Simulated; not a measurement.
Species: Lv I. Configuration: [Rn] 5f14 6d10 7s1.75 7p4 7d0.25 (fractional occupations, a model configuration).

All-electron calculation, Dirac Kohn-Sham, PBEsol, spin-unpolarised, spherical densities, finite nucleus; open shells fill j = l - 1/2 first; Fermi nuclear charge, rms radius 6.12 fm (estimated from 0.836 A^(1/3) + 0.57 fm). Program: a radial shooting solver on a logarithmic mesh with Libxc functionals.

Energy parts (hartree):
| part | energy |
|---|---|
| total | -52227.3873 |
| kinetic | 77876.4401 |
| electron-nucleus | -147698.3631 |
| Hartree | 18339.5067 |
| exchange-correlation | -744.9711 |

Orbitals (lengths in bohr, moments of r in powers of bohr):
| orbital | occ. | eigenvalue (hartree) | <r^4> | small-component weight |
|---|---|---|---|---|
| 1s1/2 | 2 | -7751.041 | 4.954e-08 | 2.25e-01 |
| 2s1/2 | 2 | -1603.640 | 5.764e-06 | 5.62e-02 |
| 2p1/2 | 2 | -1569.691 | 2.898e-06 | 5.73e-02 |
| 2p3/2 | 4 | -1080.516 | 9.982e-06 | 4.19e-02 |
| 3s1/2 | 2 | -433.5602 | 0.0002103 | 1.98e-02 |
| 3p1/2 | 2 | -415.4916 | 0.0001662 | 2.00e-02 |
| 3p3/2 | 4 | -296.4710 | 0.0004038 | 1.54e-02 |
| 3d3/2 | 4 | -266.7373 | 0.0002407 | 1.53e-02 |
| 3d5/2 | 6 | -247.3930 | 0.0002988 | 1.44e-02 |
| 4s1/2 | 2 | -126.3198 | 0.003933 | 7.80e-03 |
| 4p1/2 | 2 | -117.1313 | 0.003723 | 7.76e-03 |
| 4p3/2 | 4 | -82.81136 | 0.007934 | 5.99e-03 |
| 4d3/2 | 4 | -68.22867 | 0.007406 | 5.75e-03 |
| 4d5/2 | 6 | -62.92047 | 0.008818 | 5.40e-03 |
| 4f5/2 | 6 | -43.83451 | 0.006999 | 5.05e-03 |
| 4f7/2 | 8 | -42.25415 | 0.007587 | 4.90e-03 |
| 5s1/2 | 2 | -34.17938 | 0.05540 | 3.02e-03 |
| 5p1/2 | 2 | -29.93941 | 0.05921 | 2.93e-03 |
| 5p3/2 | 4 | -19.83905 | 0.1239 | 2.20e-03 |
| 5d3/2 | 4 | -13.59109 | 0.1581 | 1.95e-03 |
| 5d5/2 | 6 | -12.20102 | 0.1893 | 1.81e-03 |
| 5f5/2 | 6 | -4.74123 | 0.3492 | 1.38e-03 |
| 5f7/2 | 8 | -4.42765 | 0.3838 | 1.33e-03 |
| 6s1/2 | 2 | -6.95496 | 0.8749 | 9.58e-04 |
| 6p1/2 | 2 | -5.33343 | 1.107 | 8.64e-04 |
| 6p3/2 | 4 | -3.02592 | 2.694 | 5.74e-04 |
| 6d3/2 | 4 | -1.10144 | 6.990 | 3.78e-04 |
| 6d5/2 | 6 | -0.89640 | 9.340 | 3.31e-04 |
| 7s1/2 | 1.75 | -0.80550 | 28.24 | 1.83e-04 |
| 7p1/2 | 2 | -0.42033 | 60.91 | 1.26e-04 |
| 7p3/2 | 2 | -0.18128 | 258.1 | 5.89e-05 |
| 7d3/2 | 0.25 | -0.00998 | 333800 | 5.81e-07 |

The highest occupied level is 7d3/2 at -0.272 eV. Summed over all electrons, <r^2> = 211.5 bohr^2, which gives a Langevin (diamagnetic) susceptibility term of -168 x 10^-6 cm^3/mol. The density falls to 0.001 e/bohr^3 at r = 4.75 bohr.

Empty levels of this run are not shown, since the potential may be unsettled where no density lies.

The run behind this needed 0.56 s of wall time on one thread (processor not recorded).
